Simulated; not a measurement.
Reactions of `O[SiH2][AsH2]`.

Isolated molecules relaxed with PBE0-D4/def2-TZVP; ΔE leaves out vibrations. CCSD(T)/CBS is the MP2 limit (def2-TZVPP, def2-QZVPP) plus CCSD(T) − MP2 in def2-TZVPP, frozen cores. This one scheme is used for every species. def2 core potentials past Kr. For As, Ga, Ge, In, Se outer-core shells are correlated without core-valence functions, which leaves a few kJ/mol of doubt a bond. Scalar relativity is left out up to krypton. One conformer a species, not always the lowest.

Q: Order these by ΔE at CCSD(T)/CBS, lowest first. (Estimate.)
A. `O[SiH2][AsH2]` + `C[NH][InH2]` → `[AsH2][InH2]` + `CN[SiH2]O`
B. `O[SiH2][AsH2]` + `CC(N)C=O` → `NC([AsH2])C=O` + `C[SiH2]O`
C. `O[SiH2][AsH2]` + `[OH][GaH][GaH2]` → `[GaH2][AsH2]` + `O[SiH2][GaH][OH]`
D. `O[SiH2][AsH2]` + `O[SiH](Cl)Cl` → `O[SiH2]O[SiH](Cl)Cl` + `[AsH3]`
E. `O[SiH2][AsH2]` + `S[S][GeH3]` → `[GeH3][S]S[AsH2]` + `O[SiH3]`
F. `O[SiH2][AsH2]` + `COCC=N` → `[SiH3][AsH2]` + `COCC(=N)O`
G. `O[SiH2][AsH2]` + H₂Se → `O[SiH2][SeH]` + `[AsH3]`
H. `O[SiH2][AsH2]` + `CBCl` → `CB(Cl)[SiH2]O` + `[AsH3]`

A: D (-24.8 kcal/mol), A (-22.1 kcal/mol), G (-10.3 kcal/mol), C (-2.3 kcal/mol), E (+1.3 kcal/mol), B (+3.6 kcal/mol), H (+12.5 kcal/mol), F (+18.9 kcal/mol).

Largest T1 diagnostic: 0.016, for `C[NH][InH2]`.

Wall times of runs on species here: PBE0-D4/def2-TZVP vibrational analysis (19 runs), 4.5 s to 4 min each. They ran on 2 to 4 threads of various AMD EPYC, Arm Neoverse and Intel Xeon processors (where recorded), plus one NVIDIA H100 GPU for one of the runs. Some shared hosts and GPUs; development build.
